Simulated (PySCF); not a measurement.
Someone meant to run PBE/def2-SVP run with PySCF on PbS (SMILES [S]=[Pb]), singlet, at a GFN2-xTB geometry (such geometries of metal compounds can be far from the true shape) (core potentials on Pb).

Input for PySCF:
```python
from pyscf import gto, scf, dft

mol = gto.Mole()
mol.atom = '''
    Pb   -0.00000000   -0.00000000   -0.37651416
    S     0.00000000    0.00000000    1.92963508
'''
mol.basis = 'def2-svp'
mol.ecp = {'Pb': 'def2-svp'}
mol.verbose = 3
mol.charge = 1
mol.build()

mf = dft.RKS(mol)
mf.xc = 'pbe'
mf.kernel()
```

The log (banner, timings and long lists left out):

```
Traceback (most recent call last):
  File "input.py", line 12, in <module>
  File "site-packages/pyscf/gto/mole.py", line 2604, in build
  File "site-packages/pyscf/gto/mole.py", line 2392, in nelec
RuntimeError: Electron number 37 and spin 0 are not consistent
Note mol.spin = 2S = Nalpha - Nbeta, not 2S+1
```

Find the mistake and give the fix.

The charge was typed as 1. The run stops with an error: `RuntimeError: Electron number 37 and spin 0 are not consistent`. Mend: charge=0.
```diff
 mol.ecp = {'Pb': 'def2-svp'}
-mol.charge = 1
 mol.build()
```
The mended run converges to -590.84040 Eh.
